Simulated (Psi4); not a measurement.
C₂HF₅, triplet, at the geometry of the source list (a higher spin typed on purpose: for a closed-shell molecule this is an excited state); CCSD/STO-3G (Psi4).

This input is right and runs as meant.

Here is a job for Psi4.
```
memory 2 GB

molecule mol {
0 3
F     1.102200   -1.199300    0.674800
C     0.779900   -0.121000   -0.054700
F     1.418900    0.937000    0.466100
C    -0.748200    0.111400    0.004700
F    -1.192800    0.297900    1.238800
F    -1.077500    1.181400   -0.720600
F    -1.391400   -0.935900   -0.513700
H     1.108800   -0.271500   -1.095500
}

set {
  basis sto-3g
  reference uhf
}

energy('ccsd')
print_variables()
```

It converges to -565.35533 Eh.

Edit:
```diff
   reference uhf
+  basis_set df
 }
```

Q: What does the program do after this edit?

A: An option was typed that Psi4 doesn't have. The program stops before any SCF cycle: `Fatal Error: BASIS_SET is not a valid option.`.

Edit:
```diff
 0 3
-F     1.102200   -1.199300    0.674800
-C     0.779900   -0.121000   -0.054700
-F     1.418900    0.937000    0.466100
-C    -0.748200    0.111400    0.004700
-F    -1.192800    0.297900    1.238800
-F    -1.077500    1.181400   -0.720600
-F    -1.391400   -0.935900   -0.513700
-H     1.108800   -0.271500   -1.095500
+F     1.10220000   -1.19930000    0.67480000
+C     0.77990000   -0.12100000   -0.05470000
+F     1.41890000    0.93700000    0.46610000
+C    -0.74820000    0.11140000    0.00470000
+F    -1.19280000    0.29790000    1.23880000
+F    -1.07750000    1.18140000   -0.72060000
+F    -1.39140000   -0.93590000
+H     1.10880000   -0.27150000   -1.09550000
 }
```

Q: What does the program do after this edit?

A: The z coordinate of atom 7 was lost. The program stops before any SCF cycle: `qcelemental.exceptions.MoleculeFormatError: Unprocessable Molecule remnants under [psi4, xyz, xyz+, psi4+]:`.

Edit:
```diff
+units bohr
 }
```

Q: What does the program do after this edit?

A: Units bohr was typed over coordinates in ångström. The run ends without an error, but with the wrong result: -548.16061 Eh against -565.35533 Eh for the correct input (17.19 Eh). Signs: nuclear repulsion 678.71 Eh in place of 359.16 Eh; <S^2> 2.00 in place of 2.02.

Edit:
```diff
 0 3
-F     1.102200   -1.199300    0.674800
-C     0.779900   -0.121000   -0.054700
-F     1.418900    0.937000    0.466100
-C    -0.748200    0.111400    0.004700
-F    -1.192800    0.297900    1.238800
-F    -1.077500    1.181400   -0.720600
-F    -1.391400   -0.935900   -0.513700
-H     1.108800   -0.271500   -1.095500
+F     1.10220000   -1.19930000    0.67480000
+C     0.77990000   -0.12100000   -0.05470000
+F     1.41890000    0.93700000    0.46610000
+C    -0.74820000    0.11140000    0.00470000
+F    -1.19280000    0.29790000    1.23880000
+F    -1.07750000    1.18140000   -0.72060000
+Ff    -1.39140000   -0.93590000   -0.51370000
+H     1.10880000   -0.27150000   -1.09550000
 }
```

Q: Predict the outcome of the edited job.

A: The element symbol of atom 7 was typed as Ff. The program stops before any SCF cycle: `qcelemental.exceptions.NotAnElementError: Ff`.
